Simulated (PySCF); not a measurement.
Isomers of C4H8O2S. Theory: PBE0-D3(BJ)/def2-SVP geometry optimisation, gas phase (PySCF 2.14.0). One conformer each; no zero-point energy, no entropy. No frequencies were run at this level. Point groups hold within 0.08 Å.

Question: Rank from lowest to highest electronic energy at this level (kJ/mol).
A. `[O:1]=[S:2]1(=[O:3])[CH2:4][CH2:5][CH2:6][CH2:7]1` with O1–S2–C4–C5 99°, S2–C4–C5–C6 38°, C4–C5–C6–C7 -50°, C5–C6–C7–S2 37°
B. `[O:1]=[C:2]([OH:3])[CH2:4][CH2:5][CH2:6][SH:7]` with O1–C2–O3–H 0°, O1–C2–C4–C5 1°, C2–C4–C5–C6 -69°, C4–C5–C6–S7 -59°, C5–C6–S7–H -64° (4-mercaptobutyric acid)
C. `[CH2:1]=[CH:2][S:3](=[O:4])(=[O:5])[CH2:6][CH3:7]` with C1–C2–S3–O4 1°, C2–S3–C6–C7 -68° (ethyl vinyl sulfone)
D. `[CH2:1]=[CH:2][CH2:3][S:4]([CH3:5])(=[O:6])=[O:7]` with C1–C2–C3–S4 -118°, C2–C3–S4–C5 66°

Answer: B (0.0), A (230.2), D (317.7), C (328.3).

As drawn, the lowest has a C=O bond, an O–H bond and an S–H bond, which the highest lacks; the highest has an S=O bond and a C=C bond outside aromatic rings, which the lowest lacks.

```csv
SMILES,E (Eh),E rel (kJ/mol),dipole (D),point group,"A, B, C (MHz)"
O=C(O)CCCS,-705.08266,0.0,1.84,C1,"4007, 1084, 1041"
O=S1(=O)CCCC1,-704.99496,230.2,5.09,C2,"3717, 2021, 1886"
C=CCS(C)(=O)=O,-704.96165,317.7,4.49,C1,"3938, 1491, 1453"
C=CS(=O)(=O)CC,-704.95763,328.3,4.49,C1,"3152, 1859, 1612"
```

Run times: 4 timed runs behind this (PBE0-D3(BJ)/def2-SVP geometry optimisation; inputs of 15 atoms) took 72 s to 1.7 min of wall time each, on one thread of various Arm Neoverse and Intel Xeon processors (where recorded). Some hosts were shared, so the times are rough.
